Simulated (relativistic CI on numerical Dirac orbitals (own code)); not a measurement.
# What each ingredient does to the levels of Rf⁴⁺

Base calculation: Dirac-Coulomb-Breit CI, orbitals from a KLI potential per configuration, model QED (radiative potential, 1s self-energy scaled to tabulated hydrogen-like ionisation energies), valence Slater integrals scaled by 0.85, P86 correlation energy added to each configuration.

Configurations in the expansion (outside the closed core [Xe] 4f14 5d10 6s2): 5f¹⁴6p⁶, 5f¹³6p⁶6d, 5f¹³6p⁶7s, 5f¹⁴6p⁵6d, 5f¹³6p⁶5g, 5f¹³6p⁶7p, 5f¹⁴6p⁵6f, 5f¹⁴6p⁵7s, 5f¹³6p⁶8s, 5f¹³6p⁶7d, 5f¹³6p⁶6f, 5f¹³6p⁶8p, 5f¹³6p⁶9s, 5f¹⁴6p⁵7p, 5f¹³6p⁶7f, 5f¹³6p⁶8d, 5f¹³6p⁶9p, 5f¹⁴6p⁵8s, 5f¹⁴6p⁵7d. Double excitations out of closed p, d and f shells are left out; levels of such configurations are missing from the list, as are those of other unlisted configurations, and high levels can miss mixing partners.

The lowest level and the first level of each name with at least 55 % of one term (blank where a level has no safe partner in the second run):

| Level | Base (cm⁻¹) | Shift (cm⁻¹) |
| --- | --- | --- |
| 5f¹⁴6p⁶ ¹S0 | 0.0 | 0.0 |
| 5f¹³6p⁶6d ³P°2 | 141613.9 | -410.1 |
| 5f¹³6p⁶6d ³H°6 | 155972.1 | -410.5 |
| 5f¹³6p⁶6d ³P°1 | 157639.3 | -410.9 |
| 5f¹³6p⁶6d ³G°5 | 163345.2 | -409.9 |
| 5f¹³6p⁶6d ³H°4 | 169958.1 | -411.7 |
| 5f¹³6p⁶7s ³F°4 | 170805.5 | -509.6 |
| 5f¹³6p⁶6d ³P°0 | 172985.1 | -411.1 |
| 5f¹³6p⁶6d ³G°3 | 177462.7 | -410.5 |
| 5f¹³6p⁶7s ³F°2 | 194022.1 | -514.3 |
| 5f¹³6p⁶7p ³D3 | 229032.5 | +799.1 |
| 5f¹⁴6p⁵6d ³P°0 | 234465.5 | -710.0 |
| 5f¹⁴6p⁵6d ³P°1 | 239669.6 | -711.0 |
| 5f¹⁴6p⁵6d ³F°3 | 247450.2 | -710.4 |
| 5f¹⁴6p⁵6d ³F°4 | 252103.0 | -708.8 |
| 5f¹³6p⁶7p ³G3 | 252392.0 | +799.0 |
| 5f¹⁴6p⁵6d ¹D°2 | 255088.8 | -711.5 |
| 5f¹³6p⁶7p ³G5 | 257608.1 | +797.7 |
| 5f¹³6p⁶7p ¹D2 | 257904.2 | +797.6 |
| 5f¹³6p⁶7p ³F4 | 260108.7 | +798.2 |
| 5f¹⁴6p⁵6d ³D°3 | 263619.2 | -712.2 |
| 5f¹⁴6p⁵7s ³P°2 | 265679.6 | -705.1 |

At this charge configurations can still be misplaced by up to about 7 % of their energy. Levels and lines within the n = 5 or 6 shells can be off by up to 10 % or somewhat more, and those that change n by about 2 %, since core polarisation is missing. Levels that differ in their count of f electrons can be misplaced by several ten thousand cm⁻¹, since the correlation energy of f electrons is missing or only estimated; rates across such gaps can be off by orders of magnitude.

**Question.** One thing was changed in a second run, which moved the levels as shown. Which?
A. configuration mixing switched off
B. QED terms removed
C. no correlation estimate
D. non-relativistic limit
E. self-excluded LDA correlation estimate
F. Breit term removed

**Answer.** E. Self-excluded LDA correlation estimate. A correlation estimate moves all levels of a configuration together before mixing; mixed levels move by a weighted share.

LS names give the leading component of a level, which can be under half, so a name can repeat, a term be missing and a line seem to break the LS rules.

Run times: two timed runs behind this took 2.3 s of wall time each, on one thread of Intel Xeon 6975P-C (Granite Rapids). The hosts were shared, so the times are rough.
